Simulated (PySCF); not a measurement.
# At (astatine, neutral) across methods

[Xe] 4f14 5d10 6s1 6p6, 2S determinant (an excited configuration). Calculation: PySCF 2.14, in def2-QZVPPD with the def2 core potential (60 electrons) (8s7p5d4f1g, 91 functions); scalar relativity through the core potential.

```tsv
method	E (hartree)	mean ε 6s α (eV)	mean ε 6p α (eV)	mean ε 6p β (eV)	Σ⟨r²⟩ (bohr²)	⟨S²⟩
PBE	-262.0241	-20.548	-7.572	-7.033	71.38	0.752
r2SCAN	-262.1085	-21.429	-8.001	-7.193	71.16	0.758
HSE06	-261.9917	-22.252	-8.400	-7.458	71.48	0.755
UHF	-260.81993	-28.441	-11.873	-9.193	73.00	0.787
B97-3	-262.0276	-22.839	-8.832	-7.781	71.35	0.756
B3LYP	-262.0808	-22.263	-8.525	-7.697	71.64	0.754
CAM-B3LYP	-261.9685	-24.377	-10.055	-8.996	71.57	0.755
LDA	-261.6869	-20.806	-7.704	-7.235	71.27	0.752
```

(1) Estimate the same row for PBE0.

Energies and moments cover only the electrons outside the core potential. Spin-orbit coupling, which splits the p, d and f shells strongly at this Z, is absent.

Results:

(1) E (hartree) = -261.9934; mean ε 6s α (eV) = -22.735; mean ε 6p α (eV) = -8.829; mean ε 6p β (eV) = -7.850; Σ⟨r²⟩ (bohr²) = 71.33; ⟨S²⟩ = 0.756.
